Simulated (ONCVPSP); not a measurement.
**Pseudopotential generation for Cm: ONCV, PBE, fully relativistic.**

ONCVPSP 4.0.1 input, shortened (lines: element, Z, core and valence counts, functional; n l f; lmax; l rc ep ncon nbas qcut; lloc lpopt rc5 dvloc0; l nproj debl; icmod fcfact rcfact), PBE, fully relativistic:

```
  Cm 96.00   13    5        4      upf
    1    0    2.00
    2    0    2.00
    2    1    6.00
    3    0    2.00
    3    1    6.00
    3    2   10.00
    4    0    2.00
    4    1    6.00
    4    2   10.00
    4    3   14.00
    5    0    2.00
    5    1    6.00
    5    2   10.00
    5    3    6.50
    6    0    2.00
    6    1    6.00
    6    2    1.50
    7    0    2.00
    3
    0    2.30    0.00    5    9    3.90
    1    2.85    0.00    3    7    6.10
    2    3.85    0.00    3    8    4.00
    3    1.45    0.00    4    8   13.60
    4    3    1.35    2.00
    0    2    3.80
    1    2    3.10
    2    2    0.90
    3    2    2.90
    3    5.50    1.30
```

Open shells are filled in proportion to 2j + 1.

Poles of the logarithmic derivatives, all-electron (AE) and pseudo (PS). s: poles at -2.0, 3.1 (AE) and -2.0, 1.9, 3.4 (PS) Ha. p3/2: poles at -0.8, 2.4 (AE) and -0.8, 2.4, 4.7 (PS) Ha. p1/2: poles at -1.3, 1.8 (AE) and -1.3, 1.8 (PS) Ha. d5/2: poles at 0.1, 1.6, 4.0 (AE) and 0.1, 1.6, 2.3, 4.8 (PS) Ha. d3/2: poles at 0.0, 1.5, 3.9 (AE) and 0.0, 1.5, 3.1, 4.8 (PS) Ha. f7/2: poles at 0.9 (AE) and 0.9 (PS) Ha. f5/2: poles at 0.8 (AE) and 0.8 (PS) Ha. Test radii: s 2.33, p3/2 2.89, p1/2 2.89, d5/2 3.90, d3/2 3.90, f7/2 1.47, f5/2 1.47 bohr.

- Cutoffs needed: 62 Ha and 71 Ha (the cutoffs (Ha) at which the residual kinetic energy of the hardest occupied pseudo-wave falls to 1 and 0.1 mHa per electron)
- Ghost test: no bound ghost flagged; GHOST(+) flagged for s at 51.8 eV, d5/2 at 62.2 eV, d3/2 at 83.7 eV
- Largest excitation error: +19 meV (all-electron minus pseudo) for 5f7 6s2 6p6 6d2 7s1, out of 4 test configurations
- rms error of d²Exc/dni dnj: 6.40 mHa without and 2.90 mHa with the model core

The ONCVPSP run behind this needed 14 s (wall time) on one thread (processor not recorded).
